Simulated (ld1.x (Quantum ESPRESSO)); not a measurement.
# cerium (Ce): ultrasoft pseudisation with PBEsol, fully relativistic reference atom.

```
Element                 : cerium
Generator               : ld1.x (Quantum ESPRESSO) 7.5
Type                    : ultrasoft
Functional              : PBEsol
Relativity              : fully relativistic
Frozen core             : [Kr] 4d10 4f1
Valence charge          : 11
Reference configuration : 5s2 5p6 5d1 6s2 6p0
Partial waves           : 5s (bound): rcut 2.40, rcutus 2.70 bohr; 6s (bound): rcut 2.40, rcutus 2.70 bohr; 5p (bound): rcut 3.35, rcutus 3.55 bohr; 6p (bound, empty): rcut 3.35, rcutus 3.55 bohr; 5d (bound): rcut 2.70, rcutus 3.30 bohr; 5d channel at 3.8 Ry: rcut 2.70, rcutus 3.30 bohr
Local potential         : all-electron potential smoothed inside 2.60 bohr (lloc = -1)
Core correction         : none
Augmentation charge     : PSQ, inside the norm-conserving radii
```

Open shells are filled in proportion to 2j + 1 (rel_dist='average').

All-electron outer shells of the reference configuration (PBEsol, scalar-relativistic, ld1.x):

```
shell  level (eV)  outermost node (bohr)  outermost maximum (bohr)
   4d     -110.40                   0.31                      0.66
   5s      -40.61                   0.75                      1.37
   5p      -23.22                   0.81                      1.55
   4f       -5.42                      –                      0.71
   6s       -3.77                   1.82                      3.72
   5d       -3.07                   0.92                      2.18
   6p       -1.33                   2.15                      4.84
```

Calculated quality:

| Property | Result |
| --- | --- |
| Configuration tests | 1 of 7 tests not solved or not reliable; not counted: 5s2 5p6 5d0 6s0 6p0 (solver errors, printed error -465 eV) |
| Lowest eigenvalue of the overlap operator | -0.74 (p1/2 channel); it is negative, so in a basis up to 400 Ry S is not positive definite and the file is unfit for use |
| Density cutoff estimated by the generator | 59 Ry |

The ghost test of this file was not conclusive. Its overlap operator is not positive definite in a basis up to 400 Ry (lowest eigenvalue p1/2 -0.74, p3/2 -0.56), so the file is unfit for use: the generalised eigenproblem breaks down once the basis is large enough, and its test numbers describe a broken file.

Generation and tests took about 9.9 s on one core of a shared server CPU.
